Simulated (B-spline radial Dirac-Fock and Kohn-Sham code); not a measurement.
# Energy-loss ionisation edge O1 (5s) of Cn

System: the Cn atom, [Rn] 5f14 6d10 7s2 (predicted ground configuration). Calculated with a radial finite-basis atomic code, using the first Born approximation with generalised oscillator strengths from a Dirac-Hartree-Slater potential (longitudinal and transverse terms; continuum final states only, so no white lines or fine structure). The edge is taken at 782.5 eV (orbital energy of the model).

Partial cross sections σ(β, Δ) in barn, integrated over a window Δ above the edge and up to the collection semi-angle β, for parallel illumination:

```
E₀ (kV)  β (mrad)  Δ = 25 eV  Δ = 50 eV  Δ = 100 eV  Δ = 200 eV  Δ = 300 eV
     60        20       31.8       59.0         105         174         221
     60        50       72.4        137         249         412         523
     80         5       6.73       12.4        21.7        34.8        43.3
     80        10       16.4       30.3        53.9        88.2         111
     80        20       31.2       58.0         104         172         220
    100         5          ?          ?           ?           ?           ?
    100        10       17.0       31.5        56.2        92.5         117
    100        20       30.5       56.9         102         170         217
    120        10       17.4       32.2        57.6        95.2         121
    120        20       29.9       55.9         100         167         214
    200         5       10.3       19.1        34.0        55.9        70.9
    200        50       61.6        122         245         430         545
    300         5       11.7       21.7        38.8        64.6        82.6
    300        10       18.5       34.6        62.3         104         134
```

**Question.** Give the row for 100 kV and 5 mrad.

**Answer.** 7.67 b for 25 eV, 14.1 b for 50 eV, 24.8 b for 100 eV, 40.1 b for 200 eV, 50.1 b for 300 eV.
